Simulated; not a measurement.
Reactions of `BC(N)=O`.

Calculated with an electronic-structure code (gas phase, PBE0-D4/def2-TZVP geometries, no zero-point term in ΔE). CCSD(T)/CBS adds triple-zeta CCSD(T) − MP2 to the extrapolated MP2 energy (def2 sets, frozen cores). This one scheme is used for every species. def2 core potentials past Kr. For As, Ge, Te outer-core shells are correlated without core-valence functions, which leaves a few kJ/mol of doubt a bond. Scalar relativity is left out up to krypton. One conformer a species, not always the lowest. Close contacts that the SMILES don't draw, and that count in the energies: O···B 1.68 Å in `BC(N)=O`.

```tsv
reaction	CCSD/CBS(def2) (kJ/mol)	CCSD(T)/CBS(def2) (kJ/mol)
`BC(N)=O` + `CB([SiH3])[SiH3]` → `B[SiH2]B(C)[SiH3]` + `NC=O`	24	26
`BC(N)=O` + `[SiH3][GeH2][CH2]S` → `B[CH2][GeH2][SiH3]` + `NC(=O)S`	-39	-39
`BC(N)=O` + `B[SiH2]F` → `B[SiH](B)F` + `NC=O`	28	32
`BC(N)=O` + `N[SiH2][TeH]` → `B[Te][SiH2]N` + `NC=O`	-61	-62
`BC(N)=O` + `C[O][AlH][NH2]` → `B[NH][AlH][O]C` + `NC=O`	-112	-112
`BC(N)=O` + `[SiH3]C[AsH2]` → `B[AsH]C[SiH3]` + `NC=O`	-16	-14
`BC(N)=O` + `CNCOC` → `BNCOC` + `CC(N)=O`	-190	-185
`BC(N)=O` + CH₃OH → `BC(=O)OC` + NH₃	-4	-3
`BC(N)=O` + H₂ → `NC=O` + BH₃	-9	0
`BC(N)=O` + `O[SiH2]S[SiH3]` → `BO[SiH2]S[SiH3]` + `NC=O`	-126	-122
```

Largest T1 diagnostic: 0.018, for `BC(=O)OC`.

Wall-clock times of runs on species here: PBE0-D4/def2-TZVP vibrational analysis (17 runs), 0.15 s to 7 min each. They ran on 2 to 4 threads of various AMD EPYC, Arm Neoverse and Intel Xeon processors (where recorded), plus one NVIDIA H100 GPU for one of the runs. Some shared hosts and GPUs; development build.
